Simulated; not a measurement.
## What a proton shuttle does

CH₆Si ([CH3][SiH3]) + H₂O → CH₆OSi ([CH3][SiH2][OH]) + H₂ (links in brackets), a four-centre ligand exchange, has a barrier of 173.3 kJ/mol above its start structure and a step energy of -65.5 kJ/mol. One NH₃ is now added to the ring of the saddle, taking the hydrogen and handing on one of its own. Gas-phase electronic energies, without zero-point energy, by CCSD(T) at an estimated basis limit (MP2 extrapolated from triple and quadruple zeta, plus CCSD(T) − MP2 in triple zeta); the program, def2-TZVPP and QZVPP, frozen cores, on PBE0-D4/def2-TZVP structures. Extrapolation: Hartree–Fock as exp(−7.88 √X), correlation as X^−2.97. Each barrier counts from its own start structure, which holds all the molecules, is reached by relaxing down from the saddle and may not be the deepest complex; no counterpoise correction.

Problem. What are the barrier and the step energy with the shuttle? (To be estimated.)

Solution. By the calculation: Barrier 131.6 kJ/mol, 41.7 kJ/mol lower than without; step energy -48.9 kJ/mol, both from the start structure. Counted from all the molecules apart, the saddle lies at 92.1 kJ/mol with the shuttle and at 164.8 kJ/mol without; the start well goes from -8.5 to -39.5 kJ/mol. At the saddle the angle at each passing proton is O–H···H 133° without the shuttle, against O–H···N 153° and N–H···H 142° with it. Bringing in the extra molecule costs entropy, which these electronic energies leave out.

The T1 diagnostic stays at or below 0.012.

For scale, one of the runs: CCSD(T)/def2-TZVPP, 289 basis functions, launched by `dft run in.yaml --threads 8 --pin off --events-out ev --progress --plain --max-ram 19148MiB`. The run took 2.4 min on 8 CPU threads of an Arm Neoverse V1 (shared host), with 9.1 GiB of host memory at its peak.
